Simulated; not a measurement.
Program: an electronic-structure code. Geometries: PBE0-D4/def2-TZVP. ΔE: electronic, gas phase. CCSD(T)/CBS is the MP2 limit (def2-TZVPP, def2-QZVPP) plus CCSD(T) − MP2 in def2-TZVPP, frozen cores. This one scheme is used for every species. One conformer a species, not always the lowest.

Consider the substitution at a C–C bond: `C=C(C)C(C)(C)C` + CH₃OH → `C=C(C)OC` + `CC(C)C`.

`C=C(C)C(C)(C)C`:

```xyz
21

C     1.319    1.376   -0.954
C     0.908    0.470   -0.071
C     1.840    0.014    1.013
C    -0.485   -0.143   -0.097
C    -1.215    0.184    1.211
C    -1.324    0.385   -1.255
C    -0.375   -1.666   -0.239
H     2.320    1.789   -0.897
H     0.691    1.740   -1.758
H     1.429    0.204    2.008
H     2.037   -1.060    0.951
H     2.796    0.534    0.941
H    -0.709   -0.243    2.079
H    -1.290    1.265    1.356
H    -2.228   -0.227    1.186
H    -2.312   -0.083   -1.236
H    -0.865    0.158   -2.220
H    -1.466    1.466   -1.189
H     0.167   -1.935   -1.149
H     0.138   -2.119    0.611
H    -1.373   -2.109   -0.294
```

CH₃OH:

Cartesian coordinates in Å:
```
C 0.141 -0.315 0.089
O -0.020 0.869 -0.659
H 0.949 -0.880 -0.376
H -0.761 -0.940 0.081
H 0.420 -0.116 1.132
H -0.729 1.382 -0.268
```

`C=C(C)OC`:

Cartesian coordinates in Å:
```
C 1.066 0.879 0.105
C 0.092 0.026 0.423
C -0.228 -0.409 1.811
O -0.745 -0.568 -0.458
C -0.572 -0.259 -1.818
H 1.679 1.296 0.891
H 1.282 1.181 -0.910
H -0.135 -1.495 1.898
H 0.439 0.064 2.530
H -1.261 -0.151 2.059
H -1.327 -0.825 -2.363
H 0.425 -0.551 -2.166
H -0.714 0.811 -2.002
```

`CC(C)C`:

Z-matrix (Å, degrees):
```
C
C 1 1.522
H 1 1.093 2 111.4
H 1 1.093 2 111.4 3 120.6
H 1 1.095 2 110.6 3 -119.7
C 2 1.522 1 111.0 3 -178.3
C 2 1.522 1 111.0 3 57.8
H 2 1.098 1 107.9 3 -60.2
H 6 1.093 2 111.4 1 178.4
H 6 1.095 2 110.6 1 -61.9
H 6 1.093 2 111.4 1 57.8
H 7 1.093 2 111.4 1 -178.3
H 7 1.095 2 110.6 1 62.0
H 7 1.093 2 111.4 1 -57.7
```

```csv
level,ΔE (kcal/mol)
CCSD(T)/def2-TZVPP,0.6
HF/def2-QZVPP,-6.1
```

Question: What does CCSD(T)/CBS give? (An estimate is asked.)

Answer: the program gave: +1.1 kcal/mol. The listed levels differ from it by -0.5, -7.2 kcal/mol.

Largest T1 diagnostic among the species: 0.012.

The D4 term adds +3.5 kcal/mol with B3LYP and +2.1 kcal/mol with PBE0; it sums over pairs of atoms, weighted by their polarisabilities, and B3LYP, whose exchange is more repulsive, gets the larger term. From BLYP to BHLYP (50 % exact exchange), in def2-TZVPP and without D4, ΔE moves by +2.5 kcal/mol.

CCSD(T)/CBS has its own doubt, a few kJ/mol and more with outer-core shells, so smaller differences from it don't rank the levels.

B3LYP here is the variant with VWN-RPA as its local correlation; programs differ in this.

Wall-clock times of runs on species here (6 to 21 atoms): PBE0-D4/def2-TZVPP single point (4 runs), 1.2 to 4.5 s each on 2 to 4 threads, plus one NVIDIA H100 GPU for one of the runs; PBE0-D4/def2-TZVP relaxation (4 runs), 6 to 25 s each on 2 to 4 threads, plus one NVIDIA H100 GPU for one of the runs; MP2/def2-QZVPP single point (3 runs), 15 to 29 s each on 2 to 4 threads, plus one NVIDIA H100 GPU for one of the runs; CCSD(T)/def2-TZVPP single point (4 runs), 6.5 s to 3.3 min each on 2 to 4 threads, plus one NVIDIA H100 GPU for one of the runs; PBE0-D4/def2-TZVP vibrational analysis (3 runs), 29 s to 2.7 min each on 2 to 4 threads; CCSD(T)/def2-QZVPP single point, 87 s on 2 threads. They ran on various AMD EPYC, Arm Neoverse and Intel Xeon processors (where recorded). Some hosts and some GPUs were shared, so the times are rough. The program was a development build.
